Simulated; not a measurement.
Consider the formal exchange of groups at a Ga–C bond: `O[C]1([GaH2])C=N1` + `C[Si](C)(C)C` → `C[Si](C)(C)[GaH2]` + `CC1(O)C=N1`.

Program: an electronic-structure code. Geometries: PBE0-D4/def2-TZVP. ΔE: electronic, gas phase. CBS: MP2 limit from def2 TZ/QZ plus the TZ coupled-cluster correction, frozen cores. Functionals use def2-TZVPP. For Ga outer-core shells are correlated without core-valence functions, which leaves a few kJ/mol of doubt a bond. Scalar relativity is left out up to krypton. Each species was taken in one conformer, which may not be the lowest.

`O[C]1([GaH2])C=N1`:

Cartesian coordinates in Å:
```
O 0.004 1.647 0.220
C 0.129 0.265 0.116
Ga -1.522 -0.652 -0.443
C 1.454 -0.310 0.058
N 0.979 -0.409 1.214
H 0.817 2.016 0.585
H -2.848 0.143 -0.676
H -1.410 -2.205 -0.628
H 2.397 -0.496 -0.445
```

`C[Si](C)(C)C`:

```xyz
17

C    -0.658   -1.215   -1.269
Si    0.000    0.000    0.000
C    -0.284    1.752   -0.606
C     1.837   -0.287    0.246
C    -0.896   -0.251    1.629
H    -1.730   -1.071   -1.435
H    -0.508   -2.247   -0.942
H    -0.153   -1.093   -2.231
H     0.093    2.485    0.114
H    -1.348    1.951   -0.756
H     0.225    1.929   -1.557
H     2.250    0.407    0.982
H     2.387   -0.147   -0.689
H     2.035   -1.303    0.599
H    -0.748   -1.266    2.008
H    -0.533    0.445    2.391
H    -1.971   -0.090    1.517
```

`C[Si](C)(C)[GaH2]`:

Cartesian coordinates in Å:
```
C 0.852 -0.252 1.652
Si -0.008 0.022 -0.002
C 0.669 -1.225 -1.242
C 0.377 1.759 -0.612
Ga -2.391 -0.335 0.252
H 1.934 -0.134 1.539
H 0.517 0.467 2.404
H 0.661 -1.256 2.038
H 0.223 -1.094 -2.232
H 0.479 -2.252 -0.921
H 1.752 -1.101 -1.347
H 0.015 2.516 0.089
H 1.456 1.896 -0.728
H -0.093 1.952 -1.579
H -2.953 -1.681 0.866
H -3.488 0.718 -0.177
```

`CC1(O)C=N1`:

```xyz
10

C     1.004    0.753   -0.218
C    -0.193   -0.135   -0.116
O    -1.016    0.041   -1.219
C    -0.698   -0.703    1.100
N    -0.047   -1.529    0.402
H     0.697    1.801   -0.256
H     1.663    0.607    0.636
H     1.552    0.527   -1.136
H    -1.689   -0.646   -1.214
H    -1.274   -0.716    2.021
```

Problem. Is it downhill or uphill in electronic energy at CCSD(T)/CBS, and by how much? (An estimate is asked.)

Solution. The calculation gave: Uphill: ΔE = +5.7 kJ/mol.

Problem. What do these levels give: PBE-D4, ωB97M-V, BHLYP, CAM-B3LYP, CCSD/def2-TZVPP, HF/def2-QZVPP? (An estimate is asked.)

Solution. The program gave: PBE-D4 -4.2, ωB97M-V 6.1, BHLYP -0.1, CAM-B3LYP 3.1, CCSD/def2-TZVPP 2.9, HF/def2-QZVPP -1.9 kJ/mol.

Largest T1 diagnostic among the species: 0.013.

From r2SCAN to r2SCAN0 (25 % exact exchange), in def2-TZVPP and without D4, ΔE moves by −3.5 kJ/mol. In def2-TZVPP, CCSD(T) changes the Hartree–Fock value by +7.5 kJ/mol (the triples alone add +1.8 kJ/mol) and MP2 changes it by +14.1 kJ/mol.

Wall-clock times of runs on species here (9 to 17 atoms): PBE-D4/def2-TZVPP single point (4 runs), 2 to 7.5 s each on 2 to 4 threads, plus one NVIDIA H100 GPU for 2 of the runs; PBE0-D4/def2-TZVPP single point (4 runs), 2.7 to 7 s each on 2 to 4 threads, plus one NVIDIA H100 GPU for 2 of the runs; wB97M-V/def2-TZVPP single point (4 runs), 6.5 to 16 s each on 2 to 4 threads, plus one NVIDIA H100 GPU for 2 of the runs; MP2/def2-QZVPP single point (4 runs), 8 to 32 s each on 2 to 4 threads, plus one NVIDIA H100 GPU for 2 of the runs; CCSD(T)/def2-TZVPP single point (4 runs), 11 s to 2.9 min each on 2 to 4 threads, plus one NVIDIA H100 GPU for 2 of the runs; PBE0-D4/def2-TZVP vibrational analysis (2 runs), 2.2 to 3.1 min each on 2 to 4 threads. They ran on AMD EPYC 7R13 or Arm Neoverse V1 (where recorded). Some hosts and some GPUs were shared, and the program was a development build.
